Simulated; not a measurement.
Species: the protactinium ion Pa9+. Configuration: [Kr] 4d10 4f14 5s2 5p5 5d10 6s2 6p3 (not the ground configuration). All-electron calculation, scalar-relativistic Kohn-Sham, PBE, spin-polarised, spherical densities, finite nucleus; open shells are filled with parallel spins first (spin-orbit coupling, left out, can overturn this in heavy ions); Fermi nuclear charge, rms radius 5.6995 fm. Program: a radial shooting solver on a logarithmic mesh with Libxc functionals.

Radial electron density D(r) = 4 pi r^2 rho(r):

```
   r/bohr * D(r) (the largest magnitude, 178, reaches the edge; | marks zero)
0.0009808 |     *
 0.001308 |        *
 0.001745 |            *
 0.002327 |                 *
 0.003104 |                       *
  0.00414 |                             *
 0.005521 |                                   *
 0.007364 |                                       *
 0.009822 |                                       *
   0.0131 |                                     *
  0.01747 |                                   *
   0.0233 |                                      *
  0.03108 |                                               *
  0.04146 |                                                      *
  0.05574 |                                                 *
  0.07434 |                                           *
  0.09915 |                                                *
   0.1322 |                                                   *
   0.1764 |                                    *
   0.2352 |                                *
   0.3138 |                                    *
   0.4185 |                       *
   0.5582 |            *
   0.7444 |         *
   0.9929 |     *
    1.324 |  *
    1.766 |*
    2.356 *
    3.142 *
    4.191 *
```

D(r) has 4 maxima, at r = 0.00878, 0.0431, 0.120, 0.297 bohr, and minima at 0.0176, 0.0761, 0.212 bohr, inside which lie 1.85, 10.88, 30.05 electrons.

The run behind this needed 0.28 s of wall time on one thread (processor not recorded).
